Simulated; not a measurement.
`CCC(C(C)C)C(C)C` + `C[CH2][SnH3]` → `C[CH](C)[SnH3]` + `CC(C)C(C)C(C)C`  (formal exchange of groups at a C–C bond)

Gas-phase electronic energies from the program, PBE0-D4/def2-TZVP geometries. CBS: MP2 limit from def2 TZ/QZ plus the TZ coupled-cluster correction, frozen cores. DFT in def2-TZVPP. def2 core potentials past Kr. For Sn outer-core shells are correlated without core-valence functions, which leaves a few kJ/mol of doubt a bond. Each species was taken in one conformer, which may not be the lowest.

(1) Is it downhill or uphill in electronic energy at CCSD(T)/CBS, and by how much? (Estimate.)

(2) What do these levels give: LDA (SPW92), revPBE-D4, PBE-QIDH, CAM-B3LYP, CCSD(T)/def2-SVP, HF/def2-QZVPP? (Estimate.)

Largest T1 diagnostic among the species: 0.012.

Results:

(1) The calculation gave: Nearly level: ΔE = +0.9 kJ/mol.

(2) Computed: LDA (SPW92) 2.2, revPBE-D4 0.3, PBE-QIDH 1.8, CAM-B3LYP 1.6, CCSD(T)/def2-SVP 0.9, HF/def2-QZVPP 1.3 kJ/mol.

Leaving LDA and LC-ωPBE aside and taking each functional with its dispersion term where it has one, the values, not all of them listed here, spread over 3.5 kJ/mol, from BLYP-D4 to ωB97M-V.

Wall-clock times of runs on species here: PBE0-D4/def2-TZVP vibrational analysis (2 runs), 83 s to 3.1 min each. They ran on 4 threads of Arm Neoverse V2. Shared hosts; development build.
